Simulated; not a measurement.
Results of a calculation; reference values are marked as such.
The zinc ion Zn2+, configuration [Ar] 3d10. Level of theory: Dirac Kohn-Sham, PBE, spin-unpolarised, spherical densities, finite nucleus; Fermi nuclear charge, rms radius 3.9283 fm (a radial shooting solver on a logarithmic mesh with Libxc functionals).

Spin-orbit splittings of the eigenvalues, e(l+1/2) - e(l-1/2), with zeta = 2 splitting/(2l+1) and mean radii in bohr:

| shell | occ. | splitting (eV) | zeta (eV) | <r> j=l-1/2 | <r> j=l+1/2 |
|---|---|---|---|---|---|
| 2p | 6 | 23.88 | 15.92 | 0.1959 | 0.1993 |
| 3p | 6 | 3.054 | 2.036 | 0.7066 | 0.7174 |
| 3d | 10 | 0.3631 | 0.1452 | 0.8764 | 0.8830 |
| 4p | 0 | 0.1871 | 0.1247 | 2.677 | 2.706 |

Run time: the calculation behind this needed 0.14 s of wall time on one thread (processor not recorded).
